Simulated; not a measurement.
Problem. Species: Lv. Configuration: [Rn] 5f14 6d10 7s2 7p4 (a chosen configuration; the ground configuration is not known). Calculated with a radial shooting solver on a logarithmic mesh with Libxc functionals: Dirac Kohn-Sham, XLYP, spin-unpolarised, spherical densities, point nucleus; open shells fill j = l - 1/2 first. Some entries of the table are withheld. Estimate them.

orbital  occ.  eigenvalue (Ry)  <r^2> (bohr^2)  <1/r> (bohr^-1)
1s1/2       2        -15700.07       0.0001205            215.8
2s1/2       2        -3252.129        0.001705            58.54
2p1/2       2        -3148.970        0.001087            57.91
2p3/2       4        -2160.072        0.002243            30.00
3s1/2       2        -878.0702         0.01145              (1)
3p1/2       2        -833.4917         0.01000            19.71
3p3/2       4        -592.4837         0.01604            12.29
3d3/2       4        -533.0121         0.01168            12.18
3d5/2       6        -494.3505         0.01318            11.21
4s1/2       2        -255.7260         0.05162            8.352
4p1/2       2        -234.8593         0.05015            8.176
4p3/2       4        -165.3494         0.07416            5.669
4d3/2       4        -136.1782         0.06991            5.502
4d5/2       6        -125.5704         0.07651            5.152
4f5/2       6        -87.39854         0.06468            4.944
4f7/2       8        -84.24108         0.06754            4.814
5s1/2       2        -69.15865          0.1973            3.833
5p1/2       2        -59.90907          0.2046            3.694
5p3/2       4        -39.47428          0.2975            2.729
5d3/2       4        -26.97634          0.3301            2.531
5d5/2       6        -24.20171          0.3612            2.386
6s1/2       2        -13.98313          0.7827            1.729
6p1/2       2        -10.53555          0.8827            1.605
5f5/2       6         -9.28393          0.4662            2.043
5f7/2       8         -8.65827          0.4882            1.990
6p3/2       4         -5.86984           1.375            1.196
6d3/2       4         -2.02963             (2)           0.9563
6d5/2       6         -1.62359             (3)           0.8875
7s1/2       2         -1.50153           4.338           0.6690
7p1/2       2         -0.70902           6.426           0.5475
7p3/2       2         -0.25864           14.27           0.3608

Solution. 
(1) 3s1/2 <1/r> (bohr^-1): 19.98
(2) 6d3/2 <r^2> (bohr^2): 2.124
(3) 6d5/2 <r^2> (bohr^2): 2.441

Cost: the run behind this took 0.27 s on one thread (processor not recorded).
